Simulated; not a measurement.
All-electron atom: Mg II in [He] 2s2 2p5 3s1 4s1 (not the ground configuration).

Calculated with a radial shooting solver on a logarithmic mesh with Libxc functionals: Dirac Kohn-Sham, LDA (Slater exchange, Perdew-Zunger correlation), spin-unpolarised, spherical densities, point nucleus; open shells fill j = l - 1/2 first.

Energy parts (hartree):
total: -196.89005
kinetic: 197.00488
electron-nucleus: -462.89705
Hartree: 83.48525
exchange-correlation: -14.48312

Orbitals (lengths in bohr, moments of r in powers of bohr):
orbital,occ.,eigenvalue (hartree),<r>,<1/r>,<r^2>
1s1/2,2,-47.45106,0.1311,11.59,0.02315
2s1/2,2,-4.02668,0.6772,2.164,0.5489
2p1/2,2,-2.85320,0.6459,2.056,0.5280
2p3/2,3,-2.84143,0.6479,2.048,0.5310
3s1/2,1,-0.65629,2.345,0.5838,6.326
3p1/2,0,-0.44859,2.740,0.4933,8.759
3p3/2,0,-0.44765,2.745,0.4923,8.790
3d3/2,0,-0.21125,3.982,0.3093,18.81
3d5/2,0,-0.21123,3.982,0.3093,18.81
4s1/2,1,-0.21028,5.743,0.2346,37.00
5s1/2,0,-0.08008,10.82,0.1278,131.6
4f5/2,0,-0.06873,8.456,0.1340,80.15
4f7/2,0,-0.06873,8.456,0.1340,80.15

The highest occupied level is 4s1/2 at -5.722 eV. The configuration is held as typed, so some empty levels lie below it. Summed over all electrons, <r^2> = 47.11 bohr^2, which gives a Langevin (diamagnetic) susceptibility term of -37.3 x 10^-6 cm^3/mol.

The calculation behind this took 0.07 s of wall time on one thread (processor not recorded).
